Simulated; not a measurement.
Input (HSE06/def2-TZVPD):

Input:
```yaml
crystal:
  periodic: [false, false, false]
  atoms:
    - {symbol: Se, position_ang: [-0.21872388, -0.12695634, 0.22222286]}
    - {symbol: H, position_ang: [-0.59605512, -1.20668829, -0.73806274]}
    - {symbol: F, position_ang: [0.79757714, 0.72198944, -0.84885284]}
    - {symbol: H, position_ang: [0.85447295, -0.97470113, 0.82216094]}
basis:
  gaussian:
    orbitals: def2-TZVPD
hamiltonian:
  xc: {name: HSE06}
total_charge: 1
output: {forces: true}
```

Output:

```
Functional definition: HSE06
integrals: 0.04 GiB planned
752 factors; their error is unknown
integrals: 0.08 GiB planned
76 factors; integrals over basis functions are off by at most 2.7e-5 eV
mean field: 0.38 GiB planned
mean field evaluation 1: about -68069.8800 eV, gradient 8.2e1 eV
mean field evaluation 2: about -67913.5553 eV, gradient 2.6e2 eV
mean field evaluation 4: about -68079.7706 eV, gradient 7.5e0 eV
mean field evaluation 8: about -68079.8694 eV, gradient 1.6e-1 eV
mean field evaluation 16: about -68080.1624 eV, gradient 6.7e-5 eV
mean field -68080.16242142 eV, -2501.8998225957 hartree, gradient 6.7e-5 eV, S^2 0.000000; 0 other end points of the search recorded, 0 dependent functions left out
the calculation of the forces begins
reference -68080.16246008 eV, -2501.8998240165 hartree; 22, 22 occupied and 93, 93 virtual orbitals, 752 factors
Total energy: -68080.16246008 eV, -2501.8998240165 hartree
Atom 0 at    -0.218724    -0.126956     0.222223 Å, force     0.285976     0.152035    -0.288476 eV/Å
Atom 1 at    -0.596055    -1.206688    -0.738063 Å, force     0.021508     0.047172     0.034360 eV/Å
Atom 2 at     0.797577     0.721989    -0.848853 Å, force    -0.268502    -0.236703     0.284819 eV/Å
Atom 3 at     0.854473    -0.974701     0.822161 Å, force    -0.038982     0.037497    -0.030704 eV/Å
Dipole moment:    -0.193457    -0.537550     0.259783 e Å
```

It need not be the lowest isomer of its formula.
